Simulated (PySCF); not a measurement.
# Calculated properties of Mo(C5H4Me)2(CN)2, `C[c-]12->[Mo+2]3456789([C]#N)([C]#N)(<-[cH]([cH]->3[cH]->41)[cH]->52)<-[cH]1[cH]->6[cH]->7[c-]->8(C)[cH]->91`

Compound: Mo(C5H4Me)2(CN)2, C14H14MoN2 (singlet state).
Geometry (PBE0-D3(BJ)/def2-SVP, Å), atoms numbered from 1 in this order:
```xyz
31
C14H14MoN2 angstrom
Mo     0.0178    0.3160   -0.1254
C      0.4965    0.3316    2.1168
C      1.8608    0.3661    2.7165
C     -0.3503    1.4630    1.8512
C     -1.5995    0.9840    1.4083
C     -1.5595   -0.4437    1.4138
C     -0.2849   -0.8477    1.8538
H      2.4470   -0.5047    2.3937
H      1.7821    0.3541    3.8156
H      2.3984    1.2722    2.4074
H     -0.0593    2.5059    1.9579
H     -2.4436    1.5983    1.0974
H     -2.3677   -1.1095    1.1151
H      0.0647   -1.8717    1.9658
C     -0.6962   -0.9242   -1.8868
C     -0.8437   -2.4081   -1.8877
C     -1.6823    0.0643   -1.5662
C     -1.1462    1.3700   -1.8161
C      0.1624    1.1964   -2.3168
C      0.4519   -0.1896   -2.3403
H      0.0947   -2.8821   -1.5659
H     -1.0907   -2.7739   -2.8974
H     -1.6450   -2.7294   -1.2076
H     -2.6946   -0.1472   -1.2253
H     -1.6509    2.3233   -1.6718
H      0.8543    1.9932   -2.5794
H      1.3979   -0.6284   -2.6497
C      1.5567    1.7213   -0.1174
N      2.3919    2.5336   -0.0765
C      1.5774   -1.0579   -0.1074
N      2.3984   -1.8862   -0.0821
```

**PBE0-D3(BJ)/def2-SVP geometry optimisation, gas phase, def2 core potentials past Kr (PySCF)**

| Quantity | Value |
| --- | --- |
| Point group | C1 |
| Rotational constants A, B, C | 0.649, 0.476, 0.465 GHz |

PBE0/def2-SVPD ground state and vertical TDDFT (core frozen in the response) (PySCF):

| Item | Value |
| --- | --- |
| Dipole moment | 9.57 D |
| HOMO energy | -5.93 eV |
| LUMO energy | -1.52 eV |
| HOMO–LUMO gap | 4.41 eV |
| Lowest singlet excitation | 2.71 eV (457 nm, f = 0.000) |
| Strongest line among the 10 lowest singlet transitions | S9 at 5.16 eV (240 nm, f = 0.023) |
| Lowest triplet excitation (Tamm–Dancoff) | 2.24 eV |
| Static isotropic polarisability | 188.0 au |

From B3LYP/pcSseg-1 (def2-TZVP on Mo) ground state and GIAO shieldings (PySCF):

| Quantity | Value |
| --- | --- |
| 13C chemical shifts (computed TMS as zero) by class | 146.9 (C28/C30), 106.0 (C2/C15), 101.7 (C4/C7/C17/C20), 97.6 (C5/C6/C18/C19), 16.9 (C3/C16) ppm |
| 1H chemical shifts (computed TMS as zero) by class | 4.91 (H11/H14/H24/H27), 4.79 (H12/H13/H25/H26), 2.23 (H8/H9/H10/H21/H22/H23) ppm |

Monoisotopic mass (most abundant isotopes): 308.0211 u.

In wavenumbers S1 is 21900 cm⁻¹ (1 eV = 8065.54 cm⁻¹). 2 of the 10 computed singlets lie in the visible range (750 to 380 nm, 1.65 to 3.26 eV), with an oscillator strength of 0.001 in sum. The rotational constants make it an asymmetric top with κ = (2B − A − C)/(A − C) = -0.9, nearer the prolate limit (−1). With B = h/(8π²I), that is 505.379 GHz u Å² over I, the principal moments of inertia are 778.8, 1062.0 and 1087.7 u Å² (most abundant isotopes).

Atoms past krypton carry effective core potentials; spin–orbit coupling is left out. Atoms bound to Mo lack the heavy atom's spin–orbit term in their shielding, so their NMR values are less reliable. NMR classes are plain means over equivalent atoms (diastereotopic ones count apart unless rotation or inversion swaps them), as if these changed places fast; in this geometry the members of some classes differ.

For the NMR shielding job (B3LYP/pcSseg-1 (def2-TZVP on Mo)), on 2 threads, AMD EPYC 7R43 (x86_64), shared host with 256 logical CPUs at a one-minute load of 59, this took 1.9 min wall, 4.5 min CPU and 3.4 GiB of memory at its peak.
